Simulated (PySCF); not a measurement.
In(H)2(OH)(MeCN) (C₂H₆InNO), SMILES CC#N.[OH][InH2] (of its parts, which are bonded in the computed structure), neutral, multiplicity 1. Atoms are numbered in the order given.

```xyz
11

In    -0.9521     0.1877     0.0429
H     -1.4914    -0.8414     1.3123
H     -1.6330     0.7504    -1.4427
O      0.6261     1.3434     0.7041
H      0.7425     2.1252     0.1471
C      2.9972    -0.5741     0.1076
C      1.8024    -1.1439    -0.4843
N      0.7744    -1.4899    -0.8968
H      2.6306     0.3515     0.5939
H      3.7461    -0.3380    -0.6621
H      3.4312    -1.2556     0.8534
```

The structure is a stationary point at B3LYP-D3(BJ)/def2-SVP. The structure was generated by enumeration; whether it is a known compound was not checked. The def2 effective core potentials stand for the cores of In; spin–orbit coupling is left out.

Computed with TDA-PBE/def2-SVPD run with PySCF.

Vertical excitations. Isolated molecule, no solvent.

```tsv
state	energy (eV)	λ (nm)	f	main pairs
S1	4.65	267	0.005	HOMO→LUMO 97 %
S2	4.95	250	0.014	HOMO−1→LUMO 98 %
S3	5.20	239	0.001	HOMO→LUMO+1 99 %
S4	5.43	228	0.003	HOMO−2→LUMO 78 %, HOMO→LUMO+2 20 %
S5	5.52	225	0.037	HOMO→LUMO+2 71 %, HOMO−2→LUMO 17 %
S6	5.56	223	0.010	HOMO−1→LUMO+1 91 %
S7	5.78	214	0.019	HOMO→LUMO+3 92 %
S8	6.03	206	0.032	HOMO−1→LUMO+2 42 %, HOMO−1→LUMO+3 27 %, HOMO−2→LUMO+1 19 %
S9	6.03	206	0.019	HOMO−2→LUMO+1 79 %
S10	6.17	201	0.014	HOMO−1→LUMO+3 58 %, HOMO−1→LUMO+2 19 %, HOMO→LUMO+4 16 %
T1	4.42	281	0	HOMO→LUMO 99 %
T2	4.76	260	0	HOMO−1→LUMO 96 %
T3	5.12	242	0	HOMO→LUMO+2 61 %, HOMO→LUMO+1 37 %
T4	5.16	240	0	HOMO−2→LUMO 66 %, HOMO→LUMO+1 16 %, HOMO→LUMO+2 11 %
```
Triplets are in the Tamm–Dancoff approximation.
